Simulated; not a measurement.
Gas-phase electronic energies from the program, PBE0-D4/def2-TZVP geometries. CCSD(T)/CBS is the MP2 limit (def2-TZVPP, def2-QZVPP) plus CCSD(T) − MP2 in def2-TZVPP, frozen cores. DFT in def2-TZVPP. HSE06 is defined as in plane-wave codes. For Br outer-core shells are correlated without core-valence functions, which leaves a few kJ/mol of doubt a bond. Scalar relativity is left out up to krypton. One conformer a species, not always the lowest.

Reaction (redistribution): `BOC([SiH3])Br` + `CO[SiH](O)F` → `CO[SiH](O)[SiH3]` + `BOC(F)Br`

```
             level  ΔE (kJ/mol)  difference from CCSD(T)/CBS
            B97M-V        197.2                        -21.9
        r2SCAN0-D4        205.9                        -13.2
          HSE06-D4        190.4                        -28.7
          BHLYP-D4        214.5                         -4.6
           ωB97X-V        199.2                        -19.9
           ωB97M-V        210.4                         -8.7
          PBE-QIDH        207.4                        -11.7
               PBE        178.7                        -40.4
RPA@PBE/def2-TZVPP        205.3                        -13.8
       HF/def2-SVP        194.3                        -24.8
  CCSD(T)/def2-SVP        190.6                        -28.5
    MP2/def2-TZVPP        225.6                          6.5
CCSD(T)/def2-TZVPP        211.4                         -7.7
    MP2/def2-QZVPP        231.1                         12.0
      HF/CBS(def2)        217.4                         -1.7
    CCSD/CBS(def2)        220.8                          1.7
       CCSD(T)/CBS        219.1                            0
```

Largest T1 diagnostic among the species: 0.012.

From r2SCAN to r2SCAN0 (25 % exact exchange), in def2-TZVPP and without D4, ΔE moves by +5.1 kJ/mol. Leaving LDA and LC-ωPBE aside and taking each functional with its dispersion term where it has one, the values, not all of them listed here, spread over 33.1 kJ/mol, from PBE-D4 to BHLYP-D4. LDA lies +5.2 kJ/mol from PBE without D4. At CCSD(T), def2-SVP lies −28.5 kJ/mol from the extrapolated value and def2-TZVPP −7.7 kJ/mol.

CCSD(T)/CBS has its own doubt, a few kJ/mol and more with outer-core shells, so smaller differences from it don't rank the levels.

Wall times of runs on species here (8 to 13 atoms): PBE-D4/def2-TZVPP single point (4 runs), 1.7 to 3.6 s each; BHLYP-D4/def2-TZVPP single point (4 runs), 2 to 5 s each; r2SCAN0-D4/def2-TZVPP single point (4 runs), 3.6 to 9 s each; B97M-V/def2-TZVPP single point (4 runs), 7 to 15 s each; MP2/def2-QZVPP single point (4 runs), 14 to 38 s each; CCSD(T)/def2-TZVPP single point (4 runs), 1.9 to 5.9 min each. They ran on 4 threads of Arm Neoverse V2 (where recorded). Some hosts were shared with other jobs. The program was a development build.
